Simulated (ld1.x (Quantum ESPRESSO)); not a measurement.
# radon (Rn): TM pseudisation with revPBE, scalar-relativistic reference atom.

Rn (Z = 86), norm-conserving Troullier–Martins (Kleinman–Bylander form), made with ld1.x (Quantum ESPRESSO) 7.5 (revPBE, scalar-relativistic). Core [Xe] 4f14, reference 5d10 6s2 6p6. Waves: 6s (bound): rc 1.25 bohr; 5d (bound): rc 1.04 bohr; 6p (bound): rc 2.10 bohr. Local part: the p channel. Core correction: Bessel-smoothed model core inside 0.80 bohr.

(1) Estimate the cutoffs (Ry, on a coarse ladder) from which the occupation-weighted sum of valence levels, in a spherical-Bessel basis at the reference potential, stays within 10 and 1 mRy of its value at 400 Ry.

(2) What does a ghost test show?

(3) Which valence shell sets the plane-wave cutoff?

(4) Tests: 5d10 6s2 6p5; 5d10 6s2 6p4; 5d10 6s2 6p3; 5d10 6s1 6p6; 5d9 6s2 6p6; 5d10 6s2 6p5.5; 5d10 6s2 6p2. Which has the largest error in its energy relative to the reference configuration, and how large is it?

Answers

(1) 160 Ry and 260 Ry.

(2) No extra level below or beside the all-electron valence levels (s, d, p, f tested).

(3) 6s: its level needs 230 Ry to come within 1 mRy, against 110 Ry for 5d.

(4) 5d9 6s2 6p6, with -272 meV (all-electron minus pseudo) on +53.21 eV.

The calculation behind this took 1.4 s of wall time on one thread (processor not recorded).
